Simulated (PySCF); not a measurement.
## Structure from NMR data

An unknown has the formula C$_{5}$H$_{6}$O$_{3}$Si$_{2}$. Its calculated NMR data are:

¹H NMR (600 MHz, computed): δ 8.11 (s, 1H), 6.50 (d, 1H), 5.40 (m, 1H), 5.31 (m, 1H), 5.25 (m, 1H), 1.98 (d, 1H).

¹³C{¹H} NMR (computed): δ 171.0, 167.8, 130.1, 101.9, 89.6.

One computed conformer, no solvent, relativity neglected. NMR shieldings at PBE0/pcSseg-1/GIAO; structure optimised with GFN2-xTB; PySCF.

Chemical shifts δ = σref − σ; TMS for ¹H and ¹³C, all at this level.

Deduce the structure.

## Answers


- Rings plus π bonds: 5 (1 ring in the answer).
- 5 carbon signals for 5 carbons: no two carbons are equivalent.
- Carbon types of the structure: 2 × C, 3 × CH, leaving 3 H on heteroatoms.
- δC 171.0: alkene carbon bearing oxygen; an sp2 carbon further deshielded by the attached heteroatom.
- δC 167.8: ester carbonyl carbon; it is a carbonyl in resonance with an O or N lone pair, the region of acids, esters and amides.
- δC 130.1: β carbon of an enol-ether or enamine type C=C.
- δC 101.9: terminal alkyne carbon; the triple bond shields along its axis, which puts it between sp3 and sp2 carbons.
- δC 89.6: alkyne carbon; sp carbons lie upfield of alkene carbons because the cylindrical π system leaves one tensor component strongly shielded.
- δH 6.50: hydrogen on a β carbon of an enol-ether or enamine type C=C; olefinic region.
- δH 1.98: hydrogen on a terminal alkyne carbon; it lies on the axis of the triple bond, in its shielding cone.

These data were computed for `C(OC1=C[Si@H](C#C)O[SiH2]1)=O`.

The data come from this structure; uniqueness wasn't tested.

Shifts are as computed. Against solution values, carbons near 30 ppm lie about +3 ppm off and those near 130 ppm about +5 ppm. Of 1309 compounds with measured shifts, 239 miss one by over three times the rms of a fit or turn the order of signals round; such compounds aren't used in these exercises. Multiplicities follow the n + 1 count of equivalent neighbours, as no J values were calculated; m marks all less simple cases, F and P coupling included.

The PBE0/pcSseg-1 NMR shielding run behind this (16 atoms in its input) needed 70 s of wall time on one thread of Arm Neoverse N1, with a peak memory of 0.94 GiB. The host was shared, so the time is rough.
